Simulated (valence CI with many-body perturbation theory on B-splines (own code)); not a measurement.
**Ac⁷⁴⁺: electric-dipole lines**

Calculated by valence CI with perturbative core correlation (CI+MBPT): five valence electrons over a frozen Dirac-Fock core [Ne], a basis of 9 s, 9 p, 8 d, 6 f, 3 g, 1 h functions for each j, with the one-electron correlation potential Σ1 (screened to all orders), the two-electron term Σ2, the three-electron term Σ3, Breit, model QED; selected single and double excitations, second order for the rest (own B-spline code, finite nucleus).

No measured spectrum was set against this ion. As an estimate, large intervals hold to a few tenths of a per cent, small ones and those within an open d or f shell to about a per cent. Among the levels kept, up to 620 cm⁻¹ of a level comes from second order outside the variational space, and about a tenth of that is noise between levels of different J, which matters for small intervals.

Lines 51 to 100 of 246 in falling wavelength, among levels below 1732.8 eV, chosen from the strongest by gf and those to the six lowest levels. Wavelengths and rates use the calculated energies. Electric multipoles are in the length gauge, E1 and E2 with the static RPA response of the core. Weak lines are less certain than strong ones. Lines between different terms over intervals too small for the method are left out, as are lines whose strength nearly cancels. The highest levels of a list are the least certain.

Levels are named by their leading jj configuration (3d3/2^4 stands for four electrons in 3d with j = 3/2), which in mixed levels can hold well under half, so a name can repeat and another be missing. Letters in brackets count levels of one name in rising energy.

```csv
λ vac (nm),Upper,Lower,A (s⁻¹),S (a.u.) with core polarisation,S without
4.769,(3s^2 3p1/2 3p3/2 3d3/2) J=3/2 [a],(3s^2 3p1/2 3p3/2^2) J=1/2,4.94e+09,1.06e-03,1.07e-03
4.765,(3s^2 3p1/2 3d3/2^2) J=5/2,(3s^2 3p1/2 3p3/2 3d3/2) J=5/2 [b],2.18e+10,6.98e-03,7.06e-03
4.761,(3s 3p1/2^2 3p3/2 3d5/2) J=5/2 [b],(3s^2 3p1/2 3p3/2 3d5/2) J=5/2 [b],2.77e+10,8.85e-03,8.96e-03
4.720,(3s^2 3p1/2 3d3/2 3d5/2) J=3/2 [a],(3s^2 3p1/2 3p3/2 3d5/2) J=1/2,7.29e+09,1.51e-03,1.53e-03
4.677,(3s^2 3p1/2 3d3/2 3d5/2) J=7/2 [a],(3s^2 3p1/2 3p3/2 3d5/2) J=7/2 [b],1.09e+10,4.39e-03,4.44e-03
4.675,(3s 3p1/2^2 3p3/2 3d5/2) J=7/2 [b],(3s^2 3p1/2 3p3/2 3d5/2) J=5/2 [a],2.70e+09,1.09e-03,1.10e-03
4.654,(3s 3p1/2^2 3d3/2^2) J=3/2,(3s 3p1/2^2 3p3/2 3d3/2) J=3/2 [b],5.95e+09,1.18e-03,1.20e-03
4.652,(3s 3p1/2^2 3p3/2 3d3/2) J=3/2 [b],(3s^2 3p1/2 3p3/2 3d3/2) J=3/2 [a],2.21e+10,4.39e-03,4.45e-03
4.645,(3s 3p1/2^2 3p3/2 3d3/2) J=5/2 [b],(3s^2 3p1/2 3p3/2 3d3/2) J=7/2,7.37e+10,2.19e-02,2.22e-02
4.632,(3s 3p1/2^2 3p3/2 3d5/2) J=7/2 [a],(3s^2 3p1/2 3p3/2 3d5/2) J=7/2 [a],7.69e+09,3.02e-03,3.06e-03
4.626,(3s 3p1/2^2 3p3/2 3d3/2) J=3/2 [b],(3s^2 3p1/2 3p3/2 3d3/2) J=1/2 [a],2.02e+10,3.94e-03,3.99e-03
4.607,(3s^2 3p1/2 3d3/2 3d5/2) J=7/2 [a],(3s^2 3p1/2 3p3/2 3d5/2) J=5/2 [b],5.59e+09,2.16e-03,2.18e-03
4.592,(3s 3p1/2^2 3p3/2^2) J=3/2,(3s^2 3p1/2 3p3/2^2) J=3/2,2.86e+10,5.47e-03,5.54e-03
4.581,(3s 3p1/2^2 3d3/2^2) J=5/2,(3s 3p1/2^2 3p3/2 3d3/2) J=5/2 [b],1.67e+10,4.76e-03,4.82e-03
4.578,(3s^2 3p1/2 3d3/2 3d5/2) J=5/2 [a],(3s^2 3p1/2 3p3/2 3d5/2) J=7/2 [b],2.33e+10,6.62e-03,6.70e-03
4.571,(3s 3p1/2^2 3p3/2 3d5/2) J=7/2 [b],(3s^2 3p1/2 3p3/2 3d5/2) J=9/2,6.46e+10,2.44e-02,2.47e-02
4.541,(3s 3p1/2^2 3p3/2 3d3/2) J=3/2 [b],(3s^2 3p1/2 3p3/2 3d3/2) J=5/2 [a],4.19e+10,7.75e-03,7.85e-03
4.538,(3s^2 3p1/2 3p3/2 3d3/2) J=5/2 [a],(3s^2 3p1/2 3p3/2^2) J=5/2,1.32e+10,3.66e-03,3.70e-03
4.502,(3s 3p1/2^2 3p3/2 3d3/2) J=5/2 [b],(3s^2 3p1/2 3p3/2 3d3/2) J=3/2 [a],1.01e+10,2.74e-03,2.77e-03
4.484,(3s 3p1/2^2 3p3/2^2) J=1/2,(3s^2 3p1/2 3p3/2^2) J=3/2,4.85e+08,4.32e-05,4.36e-05
4.435,(3s 3p1/2^2 3d3/2^2) J=5/2,(3s 3p1/2^2 3p3/2 3d3/2) J=3/2 [b],3.40e+10,8.77e-03,8.88e-03
4.432,(3s^2 3p1/2 3p3/2 3d3/2) J=3/2 [a],(3s^2 3p1/2 3p3/2^2) J=5/2,4.30e+10,7.38e-03,7.47e-03
4.399,(3s^2 3p1/2 3d3/2 3d5/2) J=3/2 [a],(3s^2 3p1/2 3p3/2 3d5/2) J=5/2 [b],8.03e+09,1.35e-03,1.36e-03
4.396,(3s^2 3p1/2 3d3/2 3d5/2) J=9/2,(3s^2 3p1/2 3p3/2 3d5/2) J=7/2 [b],5.11e+09,2.14e-03,2.16e-03
4.368,(3s 3p1/2^2 3p3/2 3d3/2) J=3/2 [b],(3s 3p1/2^2 3p3/2^2) J=1/2,8.70e+09,1.43e-03,1.45e-03
4.362,(3s 3p1/2^2 3p3/2 3d3/2) J=1/2 [b],(3s^2 3p1/2 3p3/2 3d3/2) J=3/2 [a],9.58e+10,7.85e-03,7.95e-03
4.339,(3s 3p1/2^2 3p3/2 3d5/2) J=3/2 [b],(3s^2 3p1/2 3p3/2 3d5/2) J=5/2 [a],2.01e+10,3.25e-03,3.29e-03
4.338,(3s 3p1/2^2 3p3/2 3d3/2) J=1/2 [b],(3s^2 3p1/2 3p3/2 3d3/2) J=1/2 [a],1.50e+10,1.21e-03,1.22e-03
4.335,(3s 3p1/2^2 3p3/2 3d5/2) J=5/2 [b],(3s^2 3p1/2 3p3/2 3d5/2) J=3/2 [a],1.30e+10,3.14e-03,3.17e-03
4.322,(3s 3p1/2^2 3p3/2 3d5/2) J=7/2 [b],(3s^2 3p1/2 3p3/2 3d5/2) J=7/2 [a],3.10e+10,9.87e-03,1.00e-02
4.316,(3s^2 3p1/2 3p3/2 3d3/2) J=5/2 [a],(3s^2 3p1/2 3p3/2^2) J=3/2,3.72e+08,8.84e-05,8.98e-05
4.315,(3s 3p1/2^2 3p3/2 3d3/2) J=5/2 [a],(3s 3p1/2^2 3p3/2^2) J=5/2,7.81e+09,1.86e-03,1.88e-03
4.302,(3s^2 3p1/2 3p3/2 3d3/2) J=7/2,(3s^2 3p1/2 3p3/2^2) J=5/2,3.61e+09,1.13e-03,1.15e-03
4.289,(3s 3p1/2^2 3d3/2^2) J=1/2,(3s 3p1/2^2 3p3/2 3d3/2) J=1/2 [b],4.65e+10,3.62e-03,3.66e-03
4.280,(3s 3p1/2^2 3p3/2 3d3/2) J=3/2 [a],(3s 3p1/2^2 3p3/2^2) J=5/2,2.77e+10,4.28e-03,4.33e-03
4.270,(3s 3p1/2^2 3p3/2 3d3/2) J=3/2 [b],(3s 3p1/2^2 3p3/2^2) J=3/2,2.03e+10,3.12e-03,3.15e-03
4.268,(3s^2 3p1/2 3d3/2 3d5/2) J=7/2 [a],(3s^2 3p1/2 3p3/2 3d5/2) J=5/2 [a],5.06e+09,1.56e-03,1.57e-03
4.250,(3s^2 3p1/2^2 3d3/2) J=3/2,(3s^2 3p1/2^2 3p3/2) J=3/2,2.05e+10,3.10e-03,3.13e-03
4.242,(3s^2 3p1/2 3p3/2 3d3/2) J=1/2 [a],(3s^2 3p1/2 3p3/2^2) J=3/2,9.30e+09,7.01e-04,7.08e-04
4.219,(3s^2 3p1/2 3p3/2 3d3/2) J=3/2 [a],(3s^2 3p1/2 3p3/2^2) J=3/2,1.83e+08,2.71e-05,2.71e-05
4.190,(3s 3p1/2^2 3d3/2^2) J=3/2,(3s 3p1/2^2 3p3/2 3d3/2) J=1/2 [a],6.29e+09,9.13e-04,9.23e-04
4.175,(3s^2 3p1/2 3d3/2^2) J=1/2,(3s^2 3p1/2 3p3/2 3d3/2) J=1/2 [b],2.91e+10,2.09e-03,2.12e-03
4.140,(3s 3p1/2^2 3d3/2^2) J=3/2,(3s 3p1/2^2 3p3/2 3d3/2) J=3/2 [a],2.47e+10,3.46e-03,3.50e-03
4.135,(3s^2 3p1/2 3d3/2^2) J=5/2,(3s^2 3p1/2 3p3/2 3d3/2) J=7/2,1.15e+10,2.42e-03,2.45e-03
4.123,(3s 3p1/2^2 3d3/2^2) J=5/2,(3s 3p1/2^2 3p3/2 3d3/2) J=7/2,1.68e+10,3.48e-03,3.52e-03
4.110,(3s 3p1/2^2 3p3/2 3d3/2) J=7/2,(3s 3p1/2^2 3p3/2^2) J=5/2,9.62e+09,2.64e-03,2.67e-03
4.089,(3s^2 3p1/2 3d3/2 3d5/2) J=3/2 [a],(3s^2 3p1/2 3p3/2 3d5/2) J=5/2 [a],6.35e+09,8.58e-04,8.68e-04
4.086,(3s 3p1/2^2 3p3/2 3d5/2) J=5/2 [b],(3s^2 3p1/2 3p3/2 3d5/2) J=7/2 [a],3.77e+09,7.61e-04,7.70e-04
4.041,(3s 3p1/2^2 3d3/2^2) J=1/2,(3s 3p1/2^2 3p3/2 3d3/2) J=3/2 [b],2.44e+10,1.59e-03,1.61e-03
3.982,(3s^2 3p1/2 3d3/2 3d5/2) J=1/2,(3s^2 3p1/2 3p3/2 3d5/2) J=3/2 [a],1.22e+10,7.62e-04,7.70e-04
```

Timing: the run behind this took 2.8 min (wall time) on one thread of Intel Xeon Platinum 8488C (Sapphire Rapids). The host was shared with other jobs.
